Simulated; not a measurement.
Species: Mt. Configuration: [Rn] 5f14 6d7 7s2 (a chosen configuration; the ground configuration is not known). Method: scalar-relativistic Kohn-Sham, PBE, spin-polarised, spherical densities, finite nucleus; open shells are filled with parallel spins first (spin-orbit coupling, left out, can overturn this in heavy ions); Fermi nuclear charge, rms radius 6.02 fm (estimated from 0.836 A^(1/3) + 0.57 fm); computed with a radial shooting solver on a logarithmic mesh with Libxc functionals.

Normalised radial functions P(r) = r R(r), r in bohr:

r           5f up  6p down    7s up
0.001888   0.0000   0.0136   0.0576
0.003027   0.0000   0.0272   0.0627
0.004853   0.0000   0.0531   0.0573
0.00778    0.0002   0.0978   0.0324
0.01247    0.0010   0.1619  -0.0171
0.01984    0.0051   0.2169  -0.0737
0.0318     0.0236   0.1789  -0.0804
0.05099    0.0928  -0.0502   0.0243
0.08174    0.2868  -0.2949   0.1238
0.131      0.6051  -0.0217  -0.0383
0.2101     0.6469   0.4098  -0.1475
0.3341    -0.1371  -0.2231   0.1871
0.5357    -1.1412  -0.4427   0.0097
0.8588    -1.0797   0.7725  -0.3459
1.377     -0.4328   0.9501   0.2512
2.207     -0.0774   0.2973   0.7133
3.511     -0.0053   0.0291   0.4573
5.628     -0.0001   0.0005   0.1142
9.023     0.0000   0.0000   0.0087

5f up: eigenvalue -50.050 eV, 1 radial node at r = 0.315 bohr, <r> = 0.777 bohr, 90 % of the charge inside 1.18 bohr. 6p down: eigenvalue -49.844 eV, 4 radial nodes at r = 0.0471, 0.133, 0.299, 0.647 bohr, <r> = 1.26 bohr, 90 % of the charge inside 1.80 bohr. 7s up: eigenvalue -8.606 eV, 6 radial nodes at r = 0.0108, 0.0471, 0.122, 0.264, 0.540, 1.19 bohr, <r> = 2.66 bohr, 90 % of the charge inside 3.90 bohr.

Timing: the calculation behind this took 0.59 s of wall time on one thread (processor not recorded).
